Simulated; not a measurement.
A set of 12 reactions (ligand exchange), with CCSD(T)/CBS values in kJ/mol:

| reaction | ΔE |
| --- | --- |
| `C[S][Zr]([F])([F])[F]` + `CC(C)N` → `CC(C)[NH][Zr]([F])([F])[F]` + CH₃SH | 11.5 |
| `C[N](C)[Ga]([NH2])[N](C)C` + H–F → `C[N](C)[Ga]([F])[N](C)C` + NH₃ | -59.1 |
| `[NH2][In]([Cl])[Br]` + H–F → `[NH2][In]([F])[Br]` + HCl | 61.6 |
| `[CH3][SnH2][AlH][F]` + H–F → `[F][AlH][F]` + `[CH3][SnH3]` | -144.7 |
| `[SiH3]N([SiH3])B(Cl)Cl` + H₂S → `SB(Cl)Cl` + `[SiH3]N[SiH3]` | 45.3 |
| `[CH3][SnH2][AlH][F]` + HCl → `[CH3][SnH2][Cl]` + `[F][AlH2]` | -58.6 |
| `OC(F)O[SiH3]` + `OC([SiH3])S` → `[SiH3]OC([SiH3])S` + `OC(O)F` | -12.1 |
| `[F][Ga]([SH])[Br]` + HCl → `[F][Ga]([SH])[Cl]` + HBr | 12.6 |
| `CC(F)C[SiH3]` + `N[SiH2][SiH2]Cl` → `[SiH3]N[SiH2][SiH2]Cl` + `CC(C)F` | -63.7 |
| `C[O][Ti]([F])([F])[F]` + HI → `[F][Ti]([F])([F])[I]` + CH₃OH | 12.1 |
| `BCC(C)F` + `NC[TeH]` → `BNC[TeH]` + `CC(C)F` | -159.4 |
| `O=[CH][GaH][SiH3]` + H–F → `O=[CH][GaH][F]` + SiH₄ | -73.6 |

Computed with an electronic-structure code on PBE0-D4/def2-TZVP structures; ΔE is electronic, products minus reactants. CCSD(T)/CBS adds triple-zeta CCSD(T) − MP2 to the extrapolated MP2 energy (def2 sets, frozen cores). This one scheme is used for every species. DFT in def2-TZVPP. B3LYP here is the variant with VWN-RPA as its local correlation; programs differ in this. def2 core potentials past Kr. For Br, Ga, I, In, Sn, Te, Ti, Zr outer-core shells are correlated without core-valence functions, which leaves a few kJ/mol of doubt a bond. Scalar relativity is left out up to krypton. Each species was taken in one conformer, which may not be the lowest. Close contacts that the SMILES don't draw, and that count in the energies: H···Zr 2.64 Å in `C[S][Zr]([F])([F])[F]`.

Task: Give the mean, mean absolute and largest difference (level minus CCSD(T)/CBS, kJ/mol) for: PBE-D4, ωB97X-V, B2PLYP, PBE, r2SCAN, PBE0, B3LYP, HF/def2-TZVPP, MP2/def2-TZVPP, CCSD/def2-TZVPP, CCSD(T)/def2-TZVPP, HF/def2-QZVPP, SCS-MP2/def2-QZVPP, HF/CBS(def2). (Best estimate.)

Result: the program gave:
| level | mean | mean absolute | largest |
| --- | --- | --- | --- |
| PBE-D4 | 0.6 | 6.4 | 11.6 |
| ωB97X-V | -3.3 | 5.8 | -15.1 |
| B2PLYP | -5.5 | 6.3 | -18.0 |
| PBE | -0.6 | 7.9 | -17.4 |
| r2SCAN | -3.9 | 6.0 | -15.0 |
| PBE0 | 0.1 | 5.1 | -13.5 |
| B3LYP | -5.7 | 8.4 | -20.0 |
| HF/def2-TZVPP | -8.1 | 12.5 | -34.9 |
| MP2/def2-TZVPP | -2.5 | 3.3 | -11.2 |
| CCSD/def2-TZVPP | -1.4 | 3.6 | 10.9 |
| CCSD(T)/def2-TZVPP | -1.2 | 2.9 | -7.6 |
| HF/def2-QZVPP | -9.0 | 13.0 | -36.9 |
| SCS-MP2/def2-QZVPP | -4.3 | 4.3 | -16.4 |
| HF/CBS(def2) | -9.1 | 13.1 | -37.2 |

The largest T1 diagnostic in the set is 0.023, for `C[O][Ti]([F])([F])[F]` (customary mark 0.02).

CCSD(T)/CBS is a level of theory with its own doubt, and the functionals carry their triple-zeta basis error, so these figures describe this set and don't rank the functionals.

Wall-clock times of runs on species here (2 to 22 atoms): PBE-D4/def2-TZVPP single point (41 runs), 0.2 to 8.5 s each on 2 to 4 threads, plus one NVIDIA H100 GPU for 3 of the runs; PBE0-D4/def2-TZVPP single point (41 runs), 0.15 to 10 s each on 2 to 4 threads, plus one NVIDIA H100 GPU for 3 of the runs; CCSD(T)/def2-QZVPP single point (13 runs), 0.75 to 87 s each on 2 to 4 threads, plus one NVIDIA H100 GPU for 3 of the runs; MP2/def2-QZVPP single point (28 runs), 4.7 to 62 s each on 2 to 4 threads, plus one NVIDIA H100 GPU for 3 of the runs; CCSD(T)/def2-TZVPP single point (41 runs), 0.25 s to 12 min each on 2 to 4 threads, plus one NVIDIA H100 GPU for 5 of the runs; PBE0-D4/def2-TZVP vibrational analysis (36 runs), 1.2 s to 5 min each on 2 to 4 threads. They ran on various AMD EPYC, Arm Neoverse and Intel Xeon processors (where recorded). Some hosts and some GPUs were shared with other jobs. The program was a development build.
